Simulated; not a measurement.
Q: Fm4+, configuration [Rn] 5f10 (the NIST ground configuration). Calculated with a radial shooting solver on a logarithmic mesh with Libxc functionals: scalar-relativistic Kohn-Sham, PBE, spin-polarised, spherical densities, point nucleus; open shells are filled with parallel spins first (spin-orbit coupling, left out, can overturn this in heavy ions). Some entries of the table are withheld. Estimate them.

| orbital | occ. | eigenvalue (Ry) | r(max) (bohr) |
|---|---|---|---|
| 1s down | 1 | -10513.44 | 0.006887 |
| 1s up | 1 | -10513.44 | 0.006887 |
| 2s up | 1 | -2034.292 | 0.04214 |
| 2s down | 1 | -2034.290 | 0.04214 |
| 2p up | 3 | -1631.141 | 0.03708 |
| 2p down | 3 | -1631.139 | 0.03708 |
| 3s up | 1 | -529.5277 | 0.1201 |
| 3s down | 1 | -529.4823 | 0.1201 |
| 3p up | 3 | -419.8891 | 0.1253 |
| 3p down | 3 | -419.8403 | 0.1253 |
| 3d up | 5 | -337.7905 | 0.1029 |
| 3d down | 5 | -337.7519 | 0.1029 |
| 4s up | 1 | -143.8228 | 0.2665 |
| 4s down | 1 | -143.7940 | 0.2665 |
| 4p up | 3 | -108.1914 | 0.2895 |
| 4p down | 3 | -108.1679 | 0.2895 |
| 4d up | 5 | -76.91358 | 0.2919 |
| 4d down | 5 | -76.88704 | 0.2919 |
| 4f up | 7 | -45.29233 | 0.2496 |
| 4f down | 7 | -45.24920 | 0.2497 |
| 5s up | 1 | -35.82898 | 0.5424 |
| 5s down | 1 | -35.69444 | 0.5419 |
| 5p up | 3 | -24.42565 | 0.6084 |
| 5p down | 3 | -24.25439 | 0.6077 |
| 5d up | 5 | -13.70153 | 0.6776 |
| 5d down | 5 | -13.50566 | 0.6764 |
| 6s up | 1 | -7.82294 | 1.125 |
| 6s down | 1 | -7.66088 | 1.128 |
| 6p up | 3 | (1) | (2) |
| 6p down | 3 | (3) | (4) |
| 5f up | 7 | (5) | 0.8134 |
| 5f down | 3 | (6) | 0.8129 |

A: 
(1) 6p up eigenvalue (Ry): -5.01711
(2) 6p up r(max) (bohr): 1.353
(3) 6p down eigenvalue (Ry): -4.90410
(4) 6p down r(max) (bohr): 1.361
(5) 5f up eigenvalue (Ry): -3.87213
(6) 5f down eigenvalue (Ry): -3.68349

The calculation behind this needed 0.43 s of wall time on one thread (processor not recorded).
